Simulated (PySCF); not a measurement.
Order these species by their calculated properties.

All species are isolated and taken at one optimised geometry, non-relativistic unless stated. Electronic properties by PySCF.

Dipoles, sizes and rotational constants follow the conformer. The torsions of the flexible species, by atom-mapped SMILES:
- `[CH3:1][C:2](=[O:3])[c:4]1[cH:5][n:6][s:7][cH:8]1`: C1–C2–C4–C5 0°
- `[BH2:1][PH2+:2][SiH2:3][N:4]([CH3:5])[CH3:6]`: B1–P2–Si3–N4 48°, P2–Si3–N4–C5 -80°
- `[CH3:1][C:2](=[O:3])[N:4]([CH3:5])[C:6]([CH3:7])=[O:8]`: C1–C2–N4–C5 1°, C2–N4–C6–C7 1°
- `[CH2:1]=[C:2]([F:3])[C:4]([F:5])([F:6])[C:7]([F:8])([F:9])[F:10]`: C1–C2–C4–F5 -124°, C2–C4–C7–F8 65°
- `[CH:1]#[C:2][CH2:3][CH2:4][CH3:5]`: C2–C3–C4–C5 180°

Question: Rank by lowest singlet excitation, lowest first (TDDFT CAM-B3LYP/def2-SVPD at PBE0-D3(BJ)/def2-SVP geometries).
A. `B[PH2+][SiH2]N(C)C`
B. `C1=Cc2ccccc2[SiH2]1`
C. `c1sncc1C(=O)C`
D. `C#CC(C)C`
E. `F/C=C(\F)[SiH3]`
F. `C=C1CCC1`
G. `CN(C(=O)C)C(C)=O`

Answer: A (3.72 eV), C (4.07 eV), B (4.50 eV), G (5.15 eV), E (6.41 eV), D (6.53 eV), F (6.85 eV).

Question: Rank by smallest rotational constant, lowest first (PBE0-D3(BJ)/def2-SVP).
A. `C=C1C[C@@H]1C`
B. `C=C(F)C(F)(F)C(F)(F)F`
C. `CC(=O)N(C)C(C)=O`
D. `C1=C[SiH2]c2ccccc21`
E. `C(#N)/C=N/[H]`
F. `C=C1CCC1`
G. `C(#C)C(C)C`

Answer: D (0.880 GHz), B (1.095 GHz), C (1.179 GHz), G (2.827 GHz), A (3.182 GHz), F (3.464 GHz), E (4.606 GHz).

By how much do the two ends of that ranking differ?

By 3.726 GHz, between `[H]/N=C/C#N` and `C1=Cc2ccccc2[SiH2]1`.

Question: Rank by lowest triplet excitation (Tamm–Dancoff), highest first (TDA CAM-B3LYP/def2-SVPD at PBE0-D3(BJ)/def2-SVP geometries).
A. `c12[SiH2]C=Cc2cccc1`
B. `C=C1CCC1`
C. `C1C[C@H]2C[C@@H]12`
D. `[H]/N=C/C#N`
E. `C#CC(C)C`
F. `B[PH2+][SiH2]N(C)C`

Answer: C (7.18 eV), E (5.37 eV), B (4.19 eV), D (3.89 eV), F (3.37 eV), A (3.04 eV).

Give the two extremes of that set in kJ/mol.

`C1=Cc2ccccc2[SiH2]1`: 294 kJ/mol; `C1C[C@H]2C[C@@H]12`: 693 kJ/mol.

Question: Rank by electronic spatial extent ⟨r²⟩ about the centre of nuclear charge, highest first (CAM-B3LYP/def2-SVPD at PBE0-D3(BJ)/def2-SVP geometries).
A. `C1CCC1=C`
B. `C1=Cc2ccccc2[SiH2]1`
C. `[H]/N=C/C#N`
D. `B[PH2+][SiH2]N(C)C`
E. `CC(=O)c1cnsc1`
F. `C#CC(C)C`
G. `C#CCCC`

Answer: B (1310 bohr²), E (1169 bohr²), D (1142 bohr²), G (596 bohr²), F (485 bohr²), A (416 bohr²), C (266 bohr²).

By how much do the two ends of that ranking differ?

By 1044 bohr², between `C1=Cc2ccccc2[SiH2]1` and `[H]/N=C/C#N`.

Question: Rank by static isotropic polarisability, lowest first (CAM-B3LYP/def2-SVPD at PBE0-D3(BJ)/def2-SVP geometries).
A. `C#CC(C)C`
B. `B[PH2+][SiH2]N(C)C`
C. `[H]/N=C/C#N`
D. `C1C[C@H]2C[C@@H]12`
E. `CC(=O)c1cnsc1`

Answer: C (36.1 au), D (54.6 au), A (60.1 au), E (84.3 au), B (97.1 au).

Question: Rank by HOMO–LUMO gap, highest first (CAM-B3LYP/def2-SVPD at PBE0-D3(BJ)/def2-SVP geometries).
A. `[H]/N=C/C#N`
B. `C(C)(C)C#C`
C. `F/C=C(\F)[SiH3]`
D. `CC(=O)c1cnsc1`
E. `C=C1CCC1`
F. `CN(C)[SiH2][PH2+]B`
G. `C1=Cc2ccccc2[SiH2]1`

Answer: B (10.32 eV), C (9.86 eV), E (9.62 eV), A (9.34 eV), D (8.31 eV), G (7.41 eV), F (6.25 eV).

Wall-clock times: PBE0-D3(BJ)/def2-SVP geometry optimisation (7 runs, 6 to 17 atoms), 9.7 s to 1.7 min each; TDDFT CAM-B3LYP/def2-SVPD (10 runs, 6 to 18 atoms), 24 s to 3.5 min each. They ran on one thread of various AMD EPYC, Arm Neoverse and Intel Xeon processors (where recorded). The times give a sense of scale, and aren't a controlled comparison. Some hosts were shared with other jobs.
